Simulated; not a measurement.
Fractional charge and spin in the 7s shell of nobelium: the spin-up occupation runs from 0 to 1 and the spin-down occupation from 0 to 1; the fullest corner is No, [Rn] 5f14 7s(up 1, down 1). Method: scalar-relativistic Kohn-Sham, r2SCAN, spin-polarised, spherical densities, finite nucleus; meta-GGA in the generalised Kohn-Sham scheme; Fermi nuclear charge, rms radius of each element as measured or else 0.836 A^(1/3) + 0.57 fm; computed with a radial shooting solver on a logarithmic mesh with Libxc functionals. Energy (eV) above the fullest corner. The planes named below are the two flat planes that join the four corners, with an edge along up + down = one added electron.

\begin{tabular}{lrrrrr}
down \ up & 0 & 0.25 & 0.5 & 0.75 & 1 \\ \hline
0 & 19.213 & 15.560 & 12.204 & 9.158 & 6.436 \\
0.25 & 15.560 & 12.325 & 9.384 & 6.744 & 4.418 \\
0.5 & 12.204 & 9.384 & 6.848 & 4.606 & 2.669 \\
0.75 & 9.158 & 6.744 & 4.606 & 2.753 & 1.194 \\
1 & 6.436 & 4.418 & 2.669 & 1.194 & 0.000 \\
\end{tabular}

Corners above the fullest one (they belong to No+ and the next ion): (up 1, down 0) 6.436 eV, (up 0, down 1) 6.436 eV, (up 0, down 0) 19.213 eV. With half an added electron in each spin the energy lies 0.412 eV from the planes (fractional-spin error, the static-correlation error of a stretched bond), and with half an added electron in spin up alone -0.620 eV (fractional-charge error). For a frontier s shell over closed shells the exact functional lies on the planes.

Run times: 15 timed runs behind this needed 0.29 to 0.41 s of wall time each (median 0.32 s), on one thread (processor not recorded).
